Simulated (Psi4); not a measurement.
## MP2, SCS-MP2 and SOS-MP2 from spin components

System: thiophene (C₄H₄S), singlet, at a GFN2-xTB geometry. Level: MP2/6-31G* (Psi4). Sums are taken with unrounded values, so a last digit can differ.

Psi4 was given this input:
```
memory 2 GB

molecule {
0 1
  S     0.00863827   -0.00734061    1.19288588
  C     0.00298819    1.22583323   -0.00509457
  C    -0.00317090   -1.22567797   -0.02013572
  C    -0.00738740    0.71507349   -1.26119565
  C    -0.01094132   -0.69949816   -1.26987470
  H     0.00773103    2.25348024    0.29900803
  H    -0.00360091   -2.25698993    0.27133421
  H    -0.01235842    1.31824779   -2.15134971
  H    -0.01891549   -1.29167192   -2.16736278
}

set basis 6-31g*

energy('mp2')
print_variables()
```

It gave an SCF energy of -551.289279 Eh, a same-spin correlation energy of -0.176268 Eh and an opposite-spin one of -0.488734 Eh.

### Question
Work out the MP2, SCS-MP2 (6/5 and 1/3) and SOS-MP2 (1.3 and 0) correlation and total energies.

### Answer
MP2: -0.488734 + (-0.176268) = -0.665002 Eh, total -551.954280 Eh, as the program printed. SCS-MP2: 1.2 × (-0.488734) + (-0.176268)/3 = -0.645236 Eh, total -551.934515 Eh. SOS-MP2: 1.3 × (-0.488734) = -0.635354 Eh, total -551.924633 Eh. Opposite spins carry 73 % of the MP2 correlation; same-spin pairs are already kept apart by exchange.
